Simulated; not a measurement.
Species: C$_{4}$H$_{13}$NSi, charge 0, multiplicity 1. SMILES: CCN([SiH3])CC
Coordinates optimised at B3LYP-D3(BJ)/def2-TZVP:
```
N
C 1 1.4602
H 2 1.0962 1 107.66
H 2 1.0995 3 106.23 1 -119.59
C 1 1.4608 2 114.03 3 -42.72
H 5 1.0915 1 108.41 2 166.70
H 5 1.0966 6 106.47 1 116.14
C 2 1.5220 3 108.85 4 -117.00
H 8 1.0907 2 111.05 3 -63.19
H 8 1.0911 9 108.55 2 -120.81
H 8 1.0924 9 108.06 10 -116.02
C 5 1.5292 6 109.18 7 117.93
H 12 1.0910 5 111.58 6 -178.02
H 12 1.0922 13 107.98 5 121.93
H 12 1.0924 13 107.75 14 116.56
Si 1 1.7268 2 122.18 3 159.83
H 16 1.4805 1 106.38 2 176.14
H 16 1.4817 17 109.50 6 -123.98
H 16 1.4913 17 108.41 6 120.43
```

Wanted: vertical ionisation energy (to the doublet state of charge +1; each state is the SCF solution reached for its spin), in eV. Valence correlation only, unless marked. UHF or UKS for open shells. Spin-orbit coupling is left out. No relativistic terms. 

| level | program | vertical ionisation energy (eV) |
|---|---|---|
| HF/aug-cc-pV(D+d)Z | unnamed code | 7.01 |
| HF/aug-cc-pV(T+d)Z | unnamed code | 7.04 |
| SVWN5/def2-TZVPD | unnamed code | 8.10 |
| PBE/def2-TZVPD | unnamed code | 7.95 |
| r2SCAN/def2-TZVPD | unnamed code | 7.95 |
| B3LYP/def2-TZVPD | unnamed code | 8.13 |
| PBE0/def2-TZVPD | unnamed code | 8.07 |
| BHLYP/def2-TZVPD | unnamed code | 8.04 |
| wB97X-V/def2-TZVPD | unnamed code | 8.23 |
| B2PLYP/def2-TZVPD | unnamed code | 8.19 |
| MP2/aug-cc-pV(D+d)Z | unnamed code | 8.43 |
| RI-MP2/aug-cc-pV(T+d)Z | unnamed code | 8.60 |
| SCS-MP2/aug-cc-pV(D+d)Z | unnamed code | 8.37 |
| CCSD(T)/aug-cc-pV(D+d)Z | unnamed code | 8.18 |
